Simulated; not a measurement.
Neutral oganesson, 118 electrons, occupied as [Rn] 5f14 6d10 7s1 7p6 7d1 (a chosen configuration; the ground configuration is not known).

All-electron calculation, scalar-relativistic Kohn-Sham, OLYP, spin-polarised, spherical densities, point nucleus; open shells are filled with parallel spins first (spin-orbit coupling, left out, can overturn this in heavy ions). Program: a radial shooting solver on a logarithmic mesh with Libxc functionals.

Energy parts (Ry):
total: -109014.3904
kinetic: 158411.8556
electron-nucleus: -303541.1479
Hartree: 37669.0940
exchange-correlation: -1554.1922

Orbitals (lengths in bohr, moments of r in powers of bohr; r(90%) holds 90 % of the orbital's charge):
orbital  occ.  eigenvalue (Ry)      <r^4>  r(90%)   <1/r>
1s up       1        -16613.70  4.152e-08  0.0168   229.9
1s down     1        -16613.70  4.152e-08  0.0168   229.9
2s up       1        -3486.684  4.843e-06  0.0583   53.72
2s down     1        -3486.682  4.843e-06  0.0583   53.72
2p up       3        -2465.173  7.054e-06  0.0640   33.77
2p down     3        -2465.172  7.054e-06  0.0640   33.77
3s up       1        -946.9338  0.0001771   0.143   18.52
3s down     1        -946.9320  0.0001771   0.143   18.52
3p up       3        -677.3953  0.0003034   0.164   13.26
3p down     3        -677.3935  0.0003034   0.164   13.26
3d up       5        -540.3251  0.0002503   0.157   11.78
3d down     5        -540.3234  0.0002503   0.157   11.78
4s up       1        -279.3927   0.003298   0.295   7.972
4s down     1        -279.3905   0.003298   0.295   7.972
4p up       3        -192.7802   0.006023   0.344   6.067
4p down     3        -192.7775   0.006023   0.344   6.067
4d up       5        -140.7776   0.007365   0.363   5.390
4d down     5        -140.7747   0.007365   0.363   5.390
4f up       7        -94.71124   0.006459   0.353   5.009
4f down     7        -94.70857   0.006459   0.353   5.009
5s up       1        -77.87604    0.04569   0.566   3.776
5s down     1        -77.87221    0.04569   0.566   3.776
5p up       3        -48.71794    0.09169   0.675   2.940
5p down     3        -48.71359    0.09168   0.675   2.940
5d up       5        -29.34718     0.1513   0.767   2.521
5d down     5        -29.34180     0.1513   0.767   2.521
5f up       7        -11.93905     0.2922   0.907   2.116
5f down     7        -11.93313     0.2919   0.907   2.116
6s up       1        -17.21474     0.6790    1.11   1.771
6s down     1        -17.20852     0.6781    1.11   1.771
6p up       3         -8.75169      1.741    1.41   1.334
6p down     3         -8.73914      1.727    1.40   1.336
6d up       5         -3.15123      5.330    1.87   1.007
6d down     5         -3.11415      5.270    1.86   1.011
7s up       1         -2.55663      16.20    2.46  0.7520
7s down     0         -2.49173      16.46    2.47  0.7512
7p up       3         -0.84548      75.26    3.62  0.5058
7p down     3         -0.80647      81.82    3.68  0.4974
7d up       1         -0.04029      13640    13.1  0.1744

The highest occupied level is 7d up at -0.548 eV. The configuration is held as typed, so some empty levels lie below it. Summed over all electrons, <r^2> = 163.2 bohr^2, which gives a Langevin (diamagnetic) susceptibility term of -129 x 10^-6 cm^3/mol. The density falls to 0.001 e/bohr^3 at r = 4.77 bohr.

Time and hardware: the calculation behind this needed 0.55 s (wall time) on one thread of Arm Neoverse V2. The host was shared, so the time is rough.
